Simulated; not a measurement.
Reactions of CH$_{6}$GaNS (`C[NH][GaH][SH]`).

Program: an electronic-structure code. Geometries: PBE0-D4/def2-TZVP. ΔE: electronic, gas phase. CBS: MP2 limit from def2 TZ/QZ plus the TZ coupled-cluster correction, frozen cores. This one scheme is used for every species, atoms too. Open shells (•) are unrestricted, without spin–orbit coupling. Spin–orbit coupling would lower the free atoms: a little for C, S; clearly for Ga. Bonds to Ga are less sure, by a few kJ/mol each and by 10 to 20 or more in all where they break to atoms, as the def2 sets lack core-valence functions. Scalar relativity is left out up to krypton. Each species was taken in one conformer, which may not be the lowest.

Order these by ΔE at CCSD(T)/CBS, lowest first. (Best estimate.)
A. `C[NH][GaH][SH]` + `[CH3][Al]([SiH3])[Cl]` → `[SiH3][GaH][SH]` + `C[NH][Al]([CH3])[Cl]`
B. `C[NH][GaH][SH]` + fluoromethane → `C[NH][GaH][CH2]F` + H₂S
C. `C[NH][GaH][SH]` + silanol → `[SiH3][O][GaH][SH]` + CH₃NH₂
D. `C[NH][GaH][SH]` → `[CH3][Ga]([NH2])[SH]`
E. `C[NH][GaH][SH]` + H₂ → `[SH][GaH2]` + CH₃NH₂
F. `C[NH][GaH][SH]` + CH₃OH → `C[O][GaH][SH]` + CH₃NH₂
G. `C[NH][GaH][SH]` + fluoromethane → `F[CH2][GaH][SH]` + CH₃NH₂
H. `C[NH][GaH][SH]` → C• + Ga• + 6 H• + N• + S•

D (-80.8 kJ/mol), A (-66.7 kJ/mol), C (-34.0 kJ/mol), F (-13.1 kJ/mol), E (+29.1 kJ/mol), G (+70.2 kJ/mol), B (+119.5 kJ/mol), H (+3241.5 kJ/mol).

Largest T1 diagnostic: 0.014, for `C[O][GaH][SH]`.

Wall times of runs on species here: PBE0-D4/def2-TZVP vibrational analysis (15 runs), 0.15 s to 5.5 min each. They ran on 2 to 4 threads of various AMD EPYC, Arm Neoverse and Intel Xeon processors (where recorded), plus one NVIDIA H100 GPU for 2 of the runs. Some shared hosts and GPUs; development build.
